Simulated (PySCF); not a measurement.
Simulated absorption spectrum

C5H9ClSSi.
SMILES: `C=C/C(C)=C(/Cl)S[SiH3]`

Computed with TDDFT CAM-B3LYP/def2-SVPD, vertical, gas phase, core orbitals frozen in the response (PySCF 2.14.0, density-fitted response routines). The structure is a single GFN2-xTB conformer in the gas phase; no vibrational or solvent corrections. Torsions of this conformer, `[CH2:1]=[CH:2]/[C:3]([CH3:4])=[C:5](/[Cl:6])[S:7][SiH3:8]`: C1–C2–C3–C4 1°, C3–C5–S7–Si8 -174°.

Computed states:

```json
{"state": "S1", "E (eV)": "4.78", "f": "0.552"}
{"state": "S2", "E (eV)": "4.85", "f": "0.0008"}
{"state": "S3", "E (eV)": "5.60", "f": "0.017"}
{"state": "S4", "E (eV)": "5.93", "f": "0.012"}
{"state": "S5", "E (eV)": "6.33", "f": "0.0004"}
{"state": "S6", "E (eV)": "6.45", "f": "0.243"}
{"state": "S7", "E (eV)": "6.57", "f": "0.0063"}
{"state": "S8", "E (eV)": "6.69", "f": "0.018"}
```

Broadening: Gaussians 0.4 eV wide at half height, area fixed by f = 4.319×10⁻⁹ ∫ε dν̃. The width is an assumption, not a result. The curve ends short of the highest state used, and states not computed would add to its high-energy end.

Question: Give the broadened spectrum and its maxima.

Answer: 
(E (eV), ε (L mol⁻¹ cm⁻¹)): (4.18, 67), (4.23, 183), (4.27, 384), (4.32, 896), (4.36, 1658), (4.41, 3309), (4.45, 5404), (4.49, 8350), (4.54, 13304), (4.58, 18145), (4.63, 24738), (4.67, 29783), (4.72, 34741), (4.76, 36920), (4.80, 37120), (4.85, 34568), (4.89, 30679), (4.94, 24446), (4.98, 19153), (5.03, 13061), (5.07, 9039), (5.11, 5926), (5.16, 3256), (5.20, 1929), (5.25, 1002), (5.29, 657), (5.34, 530), (5.38, 574), (5.43, 723), (5.47, 873), (5.51, 1020), (5.56, 1167), (5.60, 1241), (5.65, 1274), (5.69, 1261), (5.74, 1218), (5.78, 1176), (5.82, 1138), (5.87, 1104), (5.91, 1098), (5.96, 1145), (6.00, 1271), (6.05, 1643), (6.09, 2211)

Maxima: 259 nm (4.78 eV), ε about 37000, made up of S1 (100%); 219 nm (5.65 eV), ε about 1300, made up of S3 (84%) and S4 (16%) (ε in L mol⁻¹ cm⁻¹; maxima over ε = 5, shares over 10%). At its high-energy end, 6.09 eV, the curve is still rising (ε about 2200, from S4 and S6).

Question: On this curve, what absorbance would a 10⁻³ mol/L sample give at 266 nm over a 1 cm path?

Answer: 266 nm is 4.661 eV, where ε is about 29000 L mol⁻¹ cm⁻¹, so A = ε c l ≈ 29 (Beer–Lambert, with the gas-phase spectrum and the assumed width).

Question: Does any computed singlet lie in the visible range?

Answer: No computed singlet lies in the visible range (380 to 750 nm); the lowest, at 259 nm, stands 1.52 eV above its violet end (3.26 eV); a Tamm–Dancoff triplet lies at 433 nm, without intensity as long as spin–orbit coupling is left out.

Question: What would ε be at 4.78 eV, the highest of these maxima, with half the width (0.2 eV)?

Answer: About 74500 L mol⁻¹ cm⁻¹ against 37300, a factor of about 2.00; a lone state at its own centre would give exactly 2.

The TDDFT CAM-B3LYP/def2-SVPD run behind this (17 atoms in its input) took 2.5 min of wall time on one thread of Arm Neoverse N1, with a peak memory of 1.2 GiB. The host was shared with other jobs.
